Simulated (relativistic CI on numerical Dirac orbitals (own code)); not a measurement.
**Pa⁺: what numerical and physical settings do to a radial Dirac CI calculation**

Reference input:

```
atom Pa  Z=91  charge=1  electrons=90
nucleus A=231  rms_radius_fm=5.6995
hamiltonian dirac-coulomb  breit=on  qed=on  c_scale=1
orbitals kli  potential=per-configuration
slater_scale 1
correlation none
mixing on
grid step=0.0125 r_max=161.8
scf mixing=0.4 start=green max_iterations=150 tolerance=2e-08 node_fill=0.05
configurations
  [Rn] 5f2 7s2
end
```

Computed lowest total energy -27212.62710 Ha, first excitation 4182.1 cm⁻¹, 19 SCF steps. Runs with settings changed; * marks those that are bad on purpose:

```tsv
Changed	Outcome	Lowest level	ΔE (Ha)	First excitation (cm⁻¹)	SCF steps	Message
nuclear radius 6.2695 fm	converged	5f2 3H_4	2.29	4182.5	19	
grid step 0.02, SCF mixing 0.7	converged	5f2 3H_4	0.000266	4182.1	13	
end of the grid at 242.7 bohr	converged	5f2 3H_4	-3.64e-12	4182.1	19	
SCF mixing 0.9	converged	5f2 3H_4	-5.41e-09	4182.1	14	
Slater scale 2 *	converged	5f2 3H_4	-0.0287	4072.5	19	
SCF mixing 0.001 *	not converged				93	SCF of 1s2 2s2 2p6 3s2 3p6 3d10 4s2 4p6 4d10 4f14 5s2 5p6 5d10 5f2 6s2 6p6 7s2 did not converge
```

With so few configurations and no correlation, terms lie too far apart (by 10 to 50 % near neutrality), their order can be wrong, and levels of other configurations are missing.
